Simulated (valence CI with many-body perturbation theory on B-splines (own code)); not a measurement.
# E1 transitions of Pa⁸⁺

Computed by relativistic CI+MBPT: five valence electrons over a frozen Dirac-Fock core [Xe] 4f14 5d10, a basis of 7 s, 7 p, 7 d, 7 f, 4 g, 2 h functions for each j, with the one-electron correlation potential Σ1 (screened to all orders), the two-electron term Σ2, the three-electron term Σ3, Breit, model QED; selected single and double excitations, second order for the rest, scaled by the run's own slope (own B-spline code, finite nucleus).

No measured levels were compared; by estimate levels hold to about 250 cm⁻¹ or 0.2 % of their energy and the worst to 1 %, as in measured heavy ions of charge 2 to 7; those with d or f electrons hold less well. Core correlation moves these levels by up to 23000 cm⁻¹, and in measured spectra 5 to 20 % of such shifts remained as error; rates that hang on mixing are uncertain with them. Among the levels kept, up to 890 cm⁻¹ of a level comes from second order outside the variational space, and about a tenth of that is noise between levels of different J, which matters for small intervals.

Lines 1 to 50 of 123 in falling wavelength, among levels below 36.105 eV, chosen from the strongest by gf and those to the six lowest levels. Wavelengths and rates use the calculated energies, so an error of 400 cm⁻¹ moves a line at 1144 nm by 4.6 % and its rate by three times that or more. Electric multipoles are in the length gauge, E1 and E2 with the static RPA response of the core. Weak lines are less certain than strong ones. Lines between different terms over intervals too small for the method are left out, as are lines whose strength nearly cancels. Where a level lies close to another of its J and parity, the split of strength between their lines is uncertain. The highest levels of a list are the least certain.

Levels are named by their leading jj configuration (3d3/2^4 stands for four electrons in 3d with j = 3/2), which in mixed levels can hold well under half, so a name can repeat and another be missing. Letters in brackets count levels of one name in rising energy.

| λ vac (nm) | Upper | Lower | A (s⁻¹) | S (a.u.) |
| --- | --- | --- | --- | --- |
| 1144 | (5f5/2 6s^2 6p3/2^2) J=1/2 | (6s 6p1/2^2 6p3/2^2) J=1/2 | 5.77e+00 | 8.52e-06 |
| 1107 | (5f5/2^2 6s^2 6p1/2) J=5/2 | (6s 6p1/2^2 6p3/2^2) J=3/2 | 2.80e+01 | 1.13e-04 |
| 786.7 | (5f5/2 6s^2 6p3/2^2) J=5/2 [a] | (6s^2 6p1/2^2 6d5/2) J=5/2 | 9.37e+01 | 1.35e-04 |
| 757.6 | (5f7/2 6s^2 6p3/2^2) J=3/2 | (6s 6p1/2^2 6p3/2^2) J=3/2 | 6.51e+02 | 5.58e-04 |
| 757.5 | (5f5/2 5f7/2 6s^2 6p1/2) J=5/2 [a] | (6s 6p1/2^2 6p3/2^2) J=3/2 | 3.75e+01 | 4.82e-05 |
| 744.3 | (5f5/2 6s^2 6p3/2^2) J=7/2 | (6s^2 6p1/2^2 6d5/2) J=5/2 | 2.67e+02 | 4.35e-04 |
| 712.4 | (5f5/2 6s^2 6p3/2^2) J=3/2 | (6s^2 6p1/2^2 6d5/2) J=5/2 | 3.17e+02 | 2.26e-04 |
| 701.6 | (5f7/2 6s^2 6p3/2^2) J=3/2 | (6s 6p1/2^2 6p3/2^2) J=1/2 | 6.58e+02 | 4.48e-04 |
| 601.8 | (5f5/2 5f7/2 6s^2 6p1/2) J=3/2 [a] | (6s 6p1/2^2 6p3/2^2) J=3/2 | 2.43e+02 | 1.05e-04 |
| 565.9 | (5f5/2 5f7/2 6s^2 6p1/2) J=3/2 [a] | (6s 6p1/2^2 6p3/2^2) J=1/2 | 1.08e+01 | 3.85e-06 |
| 563.4 | (5f5/2 5f7/2 6s^2 6p1/2) J=5/2 [b] | (6s 6p1/2^2 6p3/2^2) J=3/2 | 1.47e+03 | 7.79e-04 |
| 446.2 | (5f5/2^2 6s^2 6p1/2) J=5/2 | (6s^2 6p1/2^2 6d5/2) J=5/2 | 1.14e+03 | 3.00e-04 |
| 427.7 | (6s^2 6p1/2^2 6d3/2) J=3/2 | (5f7/2 6s^2 6p1/2 6p3/2) J=3/2 | 3.68e+04 | 5.68e-03 |
| 414.9 | (6s^2 6p1/2^2 6d3/2) J=3/2 | (5f7/2 6s^2 6p1/2 6p3/2) J=5/2 [b] | 4.65e+02 | 6.56e-05 |
| 409.7 | (5f5/2 5f7/2 6s^2 6p1/2) J=7/2 [a] | (6s^2 6p1/2^2 6d5/2) J=5/2 | 3.19e+00 | 8.65e-07 |
| 394.9 | (5f5/2 5f7/2 6s^2 6p1/2) J=1/2 | (6s 6p1/2^2 6p3/2^2) J=3/2 | 1.18e+03 | 7.18e-05 |
| 388.9 | (5f5/2 5f7/2 6s^2 6p1/2) J=3/2 [b] | (6s 6p1/2^2 6p3/2^2) J=3/2 | 8.76e+02 | 1.02e-04 |
| 379.1 | (5f5/2 5f7/2 6s^2 6p1/2) J=1/2 | (6s 6p1/2^2 6p3/2^2) J=1/2 | 1.88e+01 | 1.01e-06 |
| 378.7 | (5f5/2 5f7/2 6s^2 6p1/2) J=7/2 [b] | (6s^2 6p1/2^2 6d5/2) J=5/2 | 1.47e+03 | 3.15e-04 |
| 376.3 | (5f7/2 6s^2 6p3/2^2) J=3/2 | (6s^2 6p1/2^2 6d5/2) J=5/2 | 6.10e+02 | 6.41e-05 |
| 376.3 | (5f5/2 5f7/2 6s^2 6p1/2) J=5/2 [a] | (6s^2 6p1/2^2 6d5/2) J=5/2 | 4.79e+01 | 7.55e-06 |
| 373.6 | (5f5/2 5f7/2 6s^2 6p1/2) J=3/2 [b] | (6s 6p1/2^2 6p3/2^2) J=1/2 | 8.53e+02 | 8.78e-05 |
| 358.6 | (5f5/2^2 6s^2 6p1/2) J=1/2 | (6s 6p1/2^2 6p3/2^2) J=3/2 | 1.23e+03 | 5.60e-05 |
| 356.6 | (5f5/2 6s^2 6p3/2^2) J=5/2 [b] | (6s 6p1/2^2 6p3/2^2) J=3/2 | 9.90e-01 | 1.33e-07 |
| 345.5 | (5f5/2^2 6s^2 6p1/2) J=1/2 | (6s 6p1/2^2 6p3/2^2) J=1/2 | 7.84e+03 | 3.19e-04 |
| 343.1 | (6s^2 6p1/2^2 6d3/2) J=3/2 | (6s^2 6p3/2^3) J=3/2 | 6.61e+02 | 5.27e-05 |
| 333.4 | (5f5/2 5f7/2 6s^2 6p1/2) J=3/2 [a] | (6s^2 6p1/2^2 6d5/2) J=5/2 | 1.02e+01 | 7.44e-07 |
| 321.3 | (5f5/2 5f7/2 6s^2 6p1/2) J=5/2 [b] | (6s^2 6p1/2^2 6d5/2) J=5/2 | 3.11e+03 | 3.06e-04 |
| 312.8 | (5f5/2 6s^2 6p3/2^2) J=5/2 [a] | (6s 6p1/2^2 6p3/2^2) J=5/2 | 4.38e+02 | 3.97e-05 |
| 309.2 | (6s 6p1/2^2 6p3/2^2) J=5/2 | (5f7/2 6s^2 6p1/2 6p3/2) J=3/2 | 3.56e+04 | 3.12e-03 |
| 307.4 | (6s^2 6p1/2^2 6d3/2) J=3/2 | (5f5/2 6s^2 6p1/2 6p3/2) J=1/2 | 2.94e+04 | 1.69e-03 |
| 305.8 | (5f5/2 6s^2 6p3/2^2) J=7/2 | (6s 6p1/2^2 6p3/2^2) J=5/2 | 3.26e+03 | 3.68e-04 |
| 302.5 | (6s 6p1/2^2 6p3/2^2) J=5/2 | (5f7/2 6s^2 6p1/2 6p3/2) J=5/2 [b] | 1.28e+05 | 1.05e-02 |
| 300.3 | (5f5/2 6s^2 6p3/2^2) J=3/2 | (6s 6p1/2^2 6p3/2^2) J=5/2 | 1.67e+03 | 8.92e-05 |
| 299.3 | (5f5/2^2 6s^2 6p1/2) J=7/2 | (6s^2 6p1/2^2 6d5/2) J=5/2 | 6.06e+02 | 6.41e-05 |
| 262.7 | (5f7/2^2 6s^2 6p1/2) J=7/2 | (6s^2 6p1/2^2 6d5/2) J=5/2 | 6.40e+03 | 4.58e-04 |
| 262.5 | (6s 6p1/2^2 6p3/2^2) J=5/2 | (6s^2 6p3/2^3) J=3/2 | 7.44e+02 | 3.98e-05 |
| 258.6 | (5f5/2 5f7/2 6s^2 6p1/2) J=7/2 [c] | (6s^2 6p1/2^2 6d5/2) J=5/2 | 2.96e+04 | 2.02e-03 |
| 255.8 | (5f5/2 5f7/2 6s^2 6p1/2) J=3/2 [b] | (6s^2 6p1/2^2 6d5/2) J=5/2 | 4.57e+04 | 1.51e-03 |
| 255.6 | (6s^2 6p1/2^2 6d3/2) J=3/2 | (5f5/2 6s^2 6p1/2 6p3/2) J=5/2 [b] | 1.31e+04 | 4.33e-04 |
| 246.0 | (6s 6p1/2^2 6p3/2^2) J=5/2 | (5f5/2 6s^2 6p1/2 6p3/2) J=7/2 [b] | 7.65e+05 | 3.37e-02 |
| 244.3 | (5f5/2 6s^2 6p3/2^2) J=5/2 [a] | (6s^2 6p1/2^2 6d3/2) J=3/2 | 2.65e+02 | 1.14e-05 |
| 241.7 | (6s^2 6p1/2^2 6d3/2) J=3/2 | (5f7/2 6s^2 6p1/2 6p3/2) J=5/2 [a] | 3.24e+03 | 9.04e-05 |
| 241.5 | (5f5/2 6s^2 6p3/2^2) J=5/2 [b] | (6s^2 6p1/2^2 6d5/2) J=5/2 | 1.99e+04 | 8.27e-04 |
| 240.0 | (5f5/2^2 6s^2 6p1/2) J=5/2 | (6s 6p1/2^2 6p3/2^2) J=5/2 | 2.31e+03 | 9.45e-05 |
| 236.7 | (5f5/2 6s^2 6p3/2^2) J=3/2 | (6s^2 6p1/2^2 6d3/2) J=3/2 | 1.22e+04 | 3.20e-04 |
| 235.4 | (6s^2 6p1/2^2 6d3/2) J=3/2 | (5f5/2 6s^2 6p1/2 6p3/2) J=3/2 [b] | 2.30e+03 | 5.92e-05 |
| 229.0 | (5f5/2 5f7/2 6s^2 6p1/2) J=7/2 [a] | (6s 6p1/2^2 6p3/2^2) J=5/2 | 7.38e+03 | 3.50e-04 |
| 220.9 | (6s 6p1/2^2 6p3/2^2) J=5/2 | (5f7/2 6s^2 6p1/2 6p3/2) J=7/2 [b] | 1.21e+05 | 3.87e-03 |
| 219.0 | (5f5/2 5f7/2 6s^2 6p1/2) J=7/2 [b] | (6s 6p1/2^2 6p3/2^2) J=5/2 | 3.53e+03 | 1.46e-04 |

Timing: the run behind this took 15 min (wall time) on one thread of Intel Xeon at 2.3 GHz. The host was shared with other jobs.
